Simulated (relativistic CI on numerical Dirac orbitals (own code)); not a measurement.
# Electric-dipole lines of Rg41+

Calculated at this level of theory: Dirac-Coulomb-Breit CI, KLI orbitals optimised for each configuration, model QED, unscaled Slater integrals (own radial code, finite nucleus).

Configurations in the expansion (outside the closed core [Kr] 4d10 4f14): 5s2 5p6 5d2, 5s2 5p6 5d 5f, 5s2 5p5 5d3, 5s2 5p6 5d 5g, 5s2 5p6 5d 6s, 5s2 5p5 5d2 5f, 5s 5p6 5d3, 5s2 5p6 5f 6s, 5s2 5p5 5d2 5g, 5s2 5p6 5d 6p, 5s 5p6 5d2 5f, 5s2 5p6 5f 5g, 5s2 5p6 6s 6p, 5s2 5p6 5d 6d, 5s2 5p5 5d2 6s, 5s 5p6 5d2 5g, 5s2 5p6 5g 6p, 5s2 5p6 5d 6f, 5s2 5p5 5d2 6p, 5s2 5p6 5d 7s, 5s2 5p6 5f2, 5s2 5p5 5f3, 5s2 5p6 5g2, 5s2 5p5 5f 5g2, 5s2 5p6 6s2, 5s2 5p5 5f 6s2, 5p6 5d4, 5p5 5d5, 5p5 5d4 5f, 5s2 5p6 5f 6p, 5s2 5p5 5f2 6p, 5s2 5p6 5g 6s, 5s2 5p5 5f 5g 6s, 5s2 5p6 6p2, 5s2 5p5 5f 6p2. Double excitations out of closed p, d and f shells are left out; levels of such configurations are missing from the list, as are those of other unlisted configurations, and high levels can miss mixing partners. These lack a partner that the ground configuration has and come out too high: 5s2 5p5 5d2 5g, 5s 5p6 5d2 5f, 5s2 5p5 5d2 6s, 5s 5p6 5d2 5g, 5s2 5p5 5d2 6p.

| λ vac (nm) | Lower | Upper | A (s⁻¹) | gf | Branching (%) |
| --- | --- | --- | --- | --- | --- |
| 2.5034 | 5s2 5p6 5d2 3F_2 [1] | 5s2 5p5 5d2 6s 3G°_3 [387] | 5.01e+12 | 3.30e+00 | 94.0 |
| 2.5101 | 5s2 5p6 5d2 3F_2 [1] | 5s2 5p5 5d2 6s 3F°_2 [381] | 4.78e+12 | 2.26e+00 | 91.8 |
| 2.9014 | 5s2 5p6 5d2 3F_2 [1] | 5s2 5p5 5d3 3D°_1 [146] | 1.07e+13 | 4.05e+00 | 70.3 |
| 2.9059 | 5s2 5p6 5d2 3F_3 [3] | 5s2 5p5 5d3 1G°_4 [252] | 2.90e+12 | 3.31e+00 | 22.1 |
| 2.9257 | 5s2 5p6 5d2 3P_2 [4] | 5s2 5p5 5d3 3S°_1 [257] | 9.41e+12 | 3.62e+00 | 71.4 |
| 2.9291 | 5s2 5p6 5d2 3F_3 [3] | 5s2 5p5 5d3 3F°_3 [238] | 3.64e+12 | 3.28e+00 | 45.7 |
| 2.9334 | 5s2 5p6 5d2 1G_4 [6] | 5s2 5p5 5d3 1F°_3 [260] | 7.60e+12 | 6.86e+00 | 66.6 |
| 2.9365 | 5s2 5p6 5d2 3P_1 [5] | 5s2 5p5 5d3 3D°_2 [253] | 7.38e+12 | 4.77e+00 | 65.8 |
| 2.9380 | 5s2 5p6 5d2 1G_4 [6] | 5s2 5p5 5d3 1G°_4 [252] | 1.02e+13 | 1.19e+01 | 77.9 |
| 2.9484 | 5s2 5p6 5d2 3F_3 [3] | 5s2 5p5 5d3 3D°_2 [220] | 7.00e+12 | 4.56e+00 | 85.1 |
| 2.9519 | 5s2 5p6 5d2 3P_2 [4] | 5s2 5p5 5d3 3F°_3 [238] | 3.49e+12 | 3.19e+00 | 43.8 |
| 2.9522 | 5s2 5p6 5d2 3F_4 [7] | 5s2 5p5 5d3 3G°_5 [400] | 8.77e+12 | 1.26e+01 | 99.7 |
| 2.9532 | 5s2 5p6 5d2 3F_4 [7] | 5s2 5p5 5d3 3D°_3 [398] | 6.31e+12 | 5.78e+00 | 74.1 |
| 2.9599 | 5s2 5p6 5d2 3F_4 [7] | 5s2 5p5 5d3 3F°_4 [392] | 8.45e+12 | 9.98e+00 | 99.9 |
| 3.0024 | 5s2 5p6 5d2 3F_2 [1] | 5s2 5p5 5d3 3F°_2 [119] | 7.16e+12 | 4.84e+00 | 99.8 |
| 3.0346 | 5s2 5p6 5d2 3F_3 [3] | 5s2 5p5 5d3 3H°_4 [173] | 2.09e+12 | 2.59e+00 | 84.9 |
| 3.0644 | 5s2 5p6 5d2 1G_4 [6] | 5s2 5p5 5d3 3I°_5 [174] | 2.44e+12 | 3.78e+00 | 99.9 |
| 4.6158 | 5s2 5p6 5d2 3F_2 [1] | 5s2 5p5 5d3 1F°_3 [73] | 1.19e+12 | 2.66e+00 | 41.6 |
| 4.6533 | 5s2 5p6 5d2 3F_2 [1] | 5s2 5p6 5d 5f 3G°_3 [72] | 4.17e+12 | 9.49e+00 | 89.9 |
| 4.6862 | 5s2 5p5 5d3 3H°_6 [23] | 5s2 5p5 5d2 5f 3I_7 [280] | 1.64e+12 | 8.10e+00 | 58.1 |
| 4.7460 | 5s2 5p6 5d2 3F_3 [3] | 5s2 5p6 5d 5f 3G°_4 [89] | 3.12e+12 | 9.47e+00 | 68.6 |
| 4.7471 | 5s2 5p6 5d2 3F_3 [3] | 5s2 5p6 5d 5f 3F°_3 [88] | 1.80e+12 | 4.26e+00 | 41.7 |
| 4.7773 | 5s2 5p6 5d2 3P_2 [4] | 5s2 5p6 5d 5f 3D°_2 [91] | 2.58e+12 | 4.42e+00 | 62.1 |
| 4.7796 | 5s2 5p6 5d2 1G_4 [6] | 5s2 5p6 5d 5f 1H°_5 [93] | 4.01e+12 | 1.51e+01 | 97.4 |
| 4.7966 | 5s2 5p5 5d3 3H°_6 [23] | 5s2 5p5 5d2 5f 3I_7 [247] | 2.36e+12 | 1.22e+01 | 84.2 |
| 4.8071 | 5s2 5p6 5d2 3P_2 [4] | 5s2 5p6 5d 5f 3F°_3 [88] | 2.33e+12 | 5.65e+00 | 54.0 |
| 4.8128 | 5s2 5p5 5d3 3F°_3 [13] | 5s2 5p5 5d2 5f 3G_4 [142] | 2.52e+12 | 7.86e+00 | 90.4 |
| 4.8322 | 5s2 5p6 5d2 1G_4 [6] | 5s2 5p6 5d 5f 3G°_4 [89] | 1.40e+12 | 4.41e+00 | 30.9 |
| 4.8837 | 5s2 5p5 5d3 5G°_6 [39] | 5s2 5p5 5d2 5f 5H_7 [383] | 2.50e+12 | 1.34e+01 | 80.7 |
| 4.8991 | 5s2 5p6 5d2 3F_2 [1] | 5s2 5p6 5d 5f 3F°_2 [57] | 1.78e+12 | 3.20e+00 | 97.4 |
| 5.2764 | 5s2 5p6 5d2 3F_3 [3] | 5s2 5p5 5d3 1F°_3 [76] | 1.03e+12 | 3.00e+00 | 36.4 |
| 5.2780 | 5s2 5p6 5d2 3F_4 [7] | 5s2 5p6 5d 5f 3G°_5 [99] | 2.72e+12 | 1.25e+01 | 92.4 |
| 5.3078 | 5s2 5p6 5d2 1D_2 [8] | 5s2 5p6 5d 5f 1F°_3 [100] | 2.96e+12 | 8.74e+00 | 96.3 |
| 5.3336 | 5s2 5p6 5d2 3F_4 [7] | 5s2 5p6 5d 5f 3F°_4 [96] | 3.05e+12 | 1.17e+01 | 98.7 |
| 5.3418 | 5s2 5p6 5d2 3P_1 [5] | 5s2 5p6 5d 5f 3P°_2 [77] | 1.36e+12 | 2.91e+00 | 53.7 |
| 5.3460 | 5s2 5p6 5d2 1D_2 [8] | 5s2 5p6 5d 5f 3P°_2 [98] | 2.48e+12 | 5.31e+00 | 97.6 |
| 5.3532 | 5s2 5p6 5d2 1D_2 [8] | 5s2 5p6 5d 5f 3P°_1 [97] | 2.80e+12 | 3.61e+00 | 93.8 |
| 5.3622 | 5s2 5p6 5d2 3F_3 [3] | 5s2 5p6 5d 5f 3G°_4 [74] | 7.11e+11 | 2.76e+00 | 30.1 |
| 5.3830 | 5s2 5p6 5d2 1G_4 [6] | 5s2 5p5 5d3 1F°_3 [76] | 1.21e+12 | 3.67e+00 | 42.8 |
| 5.4124 | 5s2 5p6 5d2 3F_4 [7] | 5s2 5p5 5d3 3D°_3 [95] | 2.29e+12 | 7.05e+00 | 93.4 |
| 5.4342 | 5s2 5p6 5d2 3F_3 [3] | 5s2 5p5 5d3 3D°_2 [71] | 1.45e+12 | 3.22e+00 | 64.8 |
| 5.4724 | 5s2 5p6 5d2 1G_4 [6] | 5s2 5p6 5d 5f 3G°_4 [74] | 1.65e+12 | 6.66e+00 | 69.8 |
| 5.5246 | 5s2 5p6 5d2 3F_2 [1] | 5s2 5p5 5d3 3D°_1 [34] | 1.46e+12 | 2.00e+00 | 80.6 |
| 5.5492 | 5s2 5p6 5d2 1G_4 [6] | 5s2 5p6 5d 5f 3H°_5 [70] | 7.45e+11 | 3.79e+00 | 99.9 |
| 5.6332 | 5s2 5p6 5d2 3F_2 [1] | 5s2 5p5 5d3 3F°_2 [33] | 9.69e+11 | 2.30e+00 | 98.8 |

Terms are leading LS components. Brackets give the number of a level in order of energy, since labels repeat. The list gives strong lines, with weight on those to low levels, without lines whose two gauges differ by over a factor of 2.5, among the lowest 400 of 6593 levels, so that lines to higher ones, which can be the strongest, are missing. Levels whose partners in the same complex of configurations lie outside the list can be far off, and so can their lines. Rates are taken at the computed energies, electric ones in the length gauge.

At this charge energies of transitions that change n are usually good to better than 1 %, and those within a shell (Δn = 0) to a few per cent.

LS names give the leading component of a level, which can be under half, so a name can repeat, a term be missing and a line seem to break the LS rules.

Time and hardware: the run behind this took 11 s on one thread of Arm Neoverse V1. The host was shared with other jobs, which can slow a run.
